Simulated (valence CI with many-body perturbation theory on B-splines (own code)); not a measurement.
## Questions on Fl⁹⁹⁺

Method: valence CI with perturbative core correlation (CI+MBPT): five valence electrons over a frozen Dirac-Fock core [Ne], radial functions for each j: 9 s, 9 p, 8 d, 6 f, 3 g, 1 h, with the one-electron correlation potential Σ1, the two-electron term Σ2, the three-electron term Σ3, Breit, model QED; selected CI, second order for the rest, scaled by the run's own slope (own B-spline code, finite nucleus).

The last digits are not significant, and no measured levels were compared; by estimate large intervals hold to a few tenths of a per cent, small ones and those within an open d or f shell to about a per cent. Among the levels kept, up to 1500 cm⁻¹ of a level comes from second order outside the variational space, and about a tenth of that is noise between levels of different J, which matters for small intervals. The start configuration was taken from a lighter ion of the sequence.

Levels are named by their leading jj configuration (3d3/2^4 stands for four electrons in 3d with j = 3/2), which in mixed levels can hold well under half, so a name can repeat and another be missing.

Rates and lifetimes use the calculated energies. Strong lines usually hold to 10 to 20 %, long lifetimes can be off by a factor of two.

Q: What is the ground level?

A: (3s^2 3p1/2^2 3p3/2) J=3/2, composition 50 % 3s2 3p3 2P° + 28 % 3s2 3p3 2D° + 23 % 3s2 3p3 4S°, g = 1.302.

Q: Name the longest-lived excited levels whose lifetime is computed, and their main decay.

A: (3s^2 3p1/2 3p3/2 3d5/2) J=9/2 at 4287.9 eV lives 36.0 ps, mostly by E2 to (3s^2 3p1/2^2 3d5/2) J=5/2; (3s^2 3p1/2^2 3d3/2) J=3/2 at 405.7 eV lives 28.7 ps, mostly by E1 to (3s^2 3p1/2^2 3p3/2) J=3/2; (3s^2 3p1/2 3p3/2 3d3/2) J=7/2 at 3695.9 eV lives 26.3 ps, mostly by E2 to (3s^2 3p1/2^2 3d3/2) J=3/2.

Q: What are the static dipole polarisabilities of the lowest levels?

A: (3s^2 3p1/2^2 3p3/2) J=3/2 0.000231 (tensor 1.1e-05) bohr³, of which the core gives 5.73e-06.

Q: Among levels below 4496.8 eV, which E1 lines absorb most strongly from the ground level?

A: to (3s^2 3p1/2 3p3/2 3d3/2) J=3/2 at 0.3269 nm, f = 0.829; to (3s^2 3p1/2 3p3/2 3d3/2) J=5/2 at 0.3298 nm, f = 0.571; to (3s^2 3p1/2 3p3/2 3d3/2) J=1/2 at 0.3275 nm, f = 0.278.

Q: How well does LS coupling describe the low levels?

A: Among the lowest 20 levels the leading LS term, summed over configurations, holds 49 % on average. For single configurations the figures are 47 % in LS and 90 % in jj coupling. Terms mix most in the J = 3/2 level at 3689.6 eV, where the leading one holds 28 %.

Q: Where does the other parity begin?

A: At (3s^2 3p1/2^2 3d3/2) J=3/2, 405.7 eV.

Q: What is the ionisation energy?

A: 16796 eV.

Timing: the run behind this took 52 s of wall time on one thread of Arm Neoverse N1. The host was shared, so the time is rough.
